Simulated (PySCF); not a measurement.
CH5Cl2InO, neutral, multiplicity 1. Atoms are numbered in the order given.

```xyz
10

In    -0.5501     0.4147     0.1286
H     -2.0952     0.7372     0.7701
Cl     1.4637     0.9745     1.2342
Cl    -0.1653     0.1214    -2.2114
C      0.8260    -2.4883     0.9527
O     -0.1561    -1.8587     0.1362
H      0.9363    -3.5424     0.6590
H      0.4655    -2.4459     1.9880
H      1.7932    -1.9670     0.8943
H      0.0772    -1.9356    -0.8056
```
Charge 0, spin multiplicity 1.

Geometry optimised at PBE0-D3(BJ)/def2-SVP. The def2 effective core potentials stand for the cores of In; spin–orbit coupling is left out.

Level of theory: PySCF with PBE0-D3(BJ)/def2-SVP.

Frequencies are harmonic and unscaled.

Problem. List the normal modes with their intensities. (The exact figures need the calculation; the answer reports its results.)

Solution. 
```tsv
mode	ν (cm⁻¹)	IR (km/mol)	moving atoms (share of kinetic energy)
1	63	5.4	H 32 %, C 29 %, Cl 28 %
2	86	1.1	Cl 46 %, H 22 %, C 19 %
3	104	5.0	Cl 66 %, In 16 %, H 8 %
4	109	11.5	H 58 %, Cl 24 %, In 9 %
5	152	4.6	O 39 %, H 27 %, In 14 %, Cl 10 %, C 9 %
6	190	2.3	O 34 %, C 33 %, H 20 %, In 8 %
7	294	40.0	O 66 %, H 12 %, Cl 11 %, In 10 %
8	349	35.3	Cl 71 %, In 18 %, O 9 %
9	356	81.3	Cl 70 %, In 27 %
10	434	50.6	H 95 %
11	471	81.5	H 94 %
12	649	164.9	H 92 %
13	1082	76.3	C 47 %, O 41 %, H 12 %
14	1109	86.7	H 85 %, C 9 %
15	1179	0.3	H 77 %, C 18 %
16	1357	57.7	H 78 %, C 13 %, O 9 %
17	1465	2.6	H 91 %, C 8 %
18	1473	8.8	H 94 %
19	1480	19.8	H 97 %
20	1878	111.4	H 99 %
21	3066	29.4	H 97 %
22	3171	8.1	H 90 %, C 10 %
23	3197	5.0	H 90 %, C 10 %
24	3727	142.1	H 94 %
```
